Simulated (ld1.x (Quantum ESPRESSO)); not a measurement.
The numbers below are computed, except where a source is named.
# Pseudopotentials across the periodic table

Generated with ld1.x 7.5 (TM, RRKJ, ultrasoft, PAW), atompaw 4.2 or ONCVPSP 4.0.1. The cutoff is in Ry: for ld1.x and atompaw files where the sum of valence levels is converged to 10 mRy in a Bessel basis, for ONCV files where the hardest occupied wave has 1 mHa per electron of residual kinetic energy. The error is the largest all-electron minus pseudo excitation energy over each file’s own test configurations (ionisations up to +4, promotions, holes and added fractions of an electron), all of which were solved. The labels leave out finer settings (local radius, basis sizes, second energies), which also bear on the numbers. Spin-polarised tests are not counted. The rows are a selection from randomly drawn settings: files with unsolved tests, undetermined cutoffs or missed reference levels are left out.

A true bound ghost makes a file unfit for plane-wave use even where its test errors are small: the radial tests pick states by their node count and pass the ghost by.

```tsv
element	potential	cutoff (Ry)	largest error (meV)	bound ghosts
H	TM, PBEsol, scalar-relativistic, rc 0.70/0.60 (sp), local smoothed, core correction no, reference 1s0.75	30	+0.6	none
K	ultrasoft, PBE, fully relativistic, rc 1.95/2.35/3.85 (spd), local smoothed, core correction yes, reference 3s2 3p6 3d0 4s0 4p0	15	-22	none
Se	TM, LDA (PZ), scalar-relativistic, rc 1.60/1.80 (sp), local s, core correction yes, reference 4s2 4p3	40	-99	none
Kr	TM, PBE, scalar-relativistic, rc 1.40/1.20 (sp), local p, core correction yes, reference 4s2 4p5	80	-14	none
Mo	TM, PBEsol, scalar-relativistic, rc 2.80/1.65/2.60 (spd), local d, core correction no, reference 4p6 4d6 5s0 5p0	45	-69	s
Pb	ultrasoft, PBE, scalar-relativistic, rc 2.15/2.35/1.20 (spd), local smoothed, core correction yes, reference 5d10 6s1 6p0	80	-32	none
Bi	TM, PBE, scalar-relativistic, rc 1.85/2.55 (sp), local s, core correction yes, reference 6s2 6p2	25	-686	d
Cm	TM semilocal, PBEsol, scalar-relativistic, rc 2.80/2.85/4.05/1.25 (spdf), local p, core correction yes, reference 5f7 6p6 6d1 7s2 7p0	160	-40	none
```

Fill in the row for Np: TM semilocal, LDA (PZ), scalar-relativistic, rc 3.35/3.30/2.95/1.70 (spdf), local f, core correction no, reference 5f4 6d1 7s2 7p0.

cutoff 90 Ry, largest error +425 meV, bound ghosts: none.

Timing: 9 timed runs behind this took 0.21 to 2.9 s of wall time each (median 1.9 s), on one thread (processor not recorded).
